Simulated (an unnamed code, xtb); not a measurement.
## C3H6FNa: which of two structures lies lower

We compare a, a singlet given by its coordinates, with b, a singlet given by its coordinates. Both are gas-phase species (loosely bound parts included), relaxed with PBE0-D3(BJ)/def2-SVP.

a (Å):

```yaml
atoms:
  - { symbol: C, position_ang: [-0.6272, -1.6784, 1.4944] }
  - { symbol: C, position_ang: [-1.5124, -0.5457, 1.0751] }
  - { symbol: C, position_ang: [-1.6816, -0.1781, -0.2049] }
  - { symbol: F, position_ang: [-0.8301, -2.9251, -1.2881] }
  - { symbol: Na, position_ang: [-2.6194, -2.7028, -0.5909] }
  - { symbol: H, position_ang: [-0.3081, -2.2551, 0.6042] }
  - { symbol: H, position_ang: [-1.1326, -2.3435, 2.2170] }
  - { symbol: H, position_ang: [0.2623, -1.2912, 2.0200] }
  - { symbol: H, position_ang: [-2.0116, 0.0295, 1.8678] }
  - { symbol: H, position_ang: [-1.1579, -0.7424, -0.9928] }
  - { symbol: H, position_ang: [-2.2954, 0.6871, -0.4742] }
```

Close contacts (Å): C1–C2 1.50, C2–C3 1.34, C2–Na5 2.94, C3–Na5 2.72, F4–Na5 1.93, C1–H6 1.11, C1–H7 1.10, C1–H8 1.10, C2–H9 1.10, C3–H10 1.10, C3–H11 1.09.

b (Å):

```xyz
11

C     0.8126   -0.3406    0.3657
C     1.0301   -0.1917   -1.1056
C    -0.3571   -0.0667   -0.5631
F    -1.6440    1.8200    2.8605
Na   -1.2792    0.2134    1.9222
H    -0.8068    0.9324   -0.5525
H     1.5218    0.7183   -1.4566
H     1.1642    0.4707    1.0127
H     0.9194   -1.3422    0.7952
H    -1.0601   -0.8785   -0.7769
H     1.2761   -1.0879   -1.6796
```

Close contacts (Å): C1–C2 1.49, C1–C3 1.52, C1–Na5 2.67, C2–C3 1.49, C3–Na5 2.67, F4–Na5 1.90, C1–H8 1.10, C1–H9 1.09, C2–H7 1.09, C2–H11 1.09, C3–H6 1.10, C3–H10 1.09.

Question: Estimate E(b) − E(a) at the level CCSD(T)/def2-SVP + ΔMP2/def2-TZVPP.

Answer: Calculated at CCSD(T)/def2-SVP + ΔMP2/def2-TZVPP: E(b) − E(a) = +43.5 kJ/mol, so structure a lies lower.

Level by level:

| level | geometry | E(b) − E(a) (kJ/mol) | departure from the last row (kJ/mol) | job, with rough time for the two |
| --- | --- | --- | --- | --- |
| PBE0-D3(BJ)/def2-SVP | PBE0-D3(BJ)/def2-SVP | +25.8 | −17.7 | optimisation, 45 s |
| HF/def2-SVP | PBE0-D3(BJ)/def2-SVP | +38.4 | −5.1 | part of the CCSD(T) run |
| MP2/def2-SVP | PBE0-D3(BJ)/def2-SVP | +26.1 | −17.4 | part of the CCSD(T) run |
| CCSD(T)/def2-SVP | PBE0-D3(BJ)/def2-SVP | +37.5 | −6.0 | single point |
| CCSD(T)/def2-SVP + ΔMP2/def2-TZVPP | PBE0-D3(BJ)/def2-SVP | +43.5 |  | single point, 26 s |

The levels shown agree on the order. The largest departure from CCSD(T)/def2-SVP + ΔMP2/def2-TZVPP is that of PBE0-D3(BJ)/def2-SVP, 17.7 kJ/mol. Levels run at GFN2-xTB geometries aren't shown. The last row adds to CCSD(T) the change of the MP2 difference between the two basis sets, here +6.0 kJ/mol.

With harmonic frequencies from PBE0-D3(BJ)/def2-SVP (ideal gas, rigid rotor, one conformer each, 298.15 K, 1 atm): on the last row, ΔE + ΔZPE = +47.3 kJ/mol. A mode under 50 cm⁻¹ makes harmonic enthalpies and free energies unreliable, so none is given.

The correlated steps freeze 5 core orbitals; the last core shell of Na is correlated, in a basis made for valence electrons. Run with the unnamed code; the last row on 2 threads of Arm Neoverse V2 on a shared host.
